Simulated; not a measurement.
All-electron atom: Db XXXI in [Xe] 4f14 5d(3/2: 4, 5/2: 3). All-electron calculation, Dirac Kohn-Sham, BLYP, spin-unpolarised, spherical densities, finite nucleus; Fermi nuclear charge, rms radius 5.96 fm (estimated from 0.836 A^(1/3) + 0.57 fm). Program: a radial shooting solver on a logarithmic mesh with Libxc functionals.

Radial electron density D(r) = 4 pi r^2 rho(r):

```
   r/bohr * D(r) (the largest magnitude, 209, reaches the edge; | marks zero)
 0.001373 |                 *
  0.00156 |                    *
 0.001773 |                      *
 0.002031 |                         *
 0.002309 |                            *
 0.002645 |                               *
 0.003006 |                                  *
 0.003444 |                                      *
 0.003914 |                                        *
 0.004485 |                                           *
 0.005097 |                                             *
 0.005793 |                                              *
 0.006637 |                                              *
 0.007543 |                                              *
 0.008642 |                                             *
 0.009822 |                                           *
  0.01125 |                                         *
  0.01279 |                                        *
  0.01465 |                                       *
  0.01665 |                                        *
  0.01893 |                                          *
  0.02169 |                                             *
  0.02465 |                                                *
  0.02824 |                                                    *
  0.03209 |                                                      *
  0.03677 |                                                      *
  0.04179 |                                                    *
  0.04788 |                                                *
  0.05441 |                                             *
  0.06185 |                                            *
  0.07085 |                                               *
  0.08053 |                                                  *
  0.09226 |                                                      *
   0.1049 |                                                     *
   0.1201 |                                                 *
   0.1365 |                                          *
   0.1564 |                                    *
   0.1778 |                                   *
   0.2021 |                                      *
   0.2315 |                                        *
   0.2631 |                                       *
   0.3015 |                                *
   0.3426 |                        *
   0.3925 |                 *
   0.4461 |              *
   0.5111 |            *
   0.5809 |          *
   0.6603 |       *
   0.7564 |    *
   0.8597 | *
    0.985 |*
    1.119 *
    1.283 *
    1.458 *
     1.67 *
```

D(r) has 4 maxima, at r = 0.00664, 0.0342, 0.0976, 0.235 bohr, and minima at 0.0149, 0.0604, 0.171 bohr, inside which lie 2.17, 10.69, 30.22 electrons.

Time and hardware: the run behind this took 0.19 s of wall time on one thread (processor not recorded).
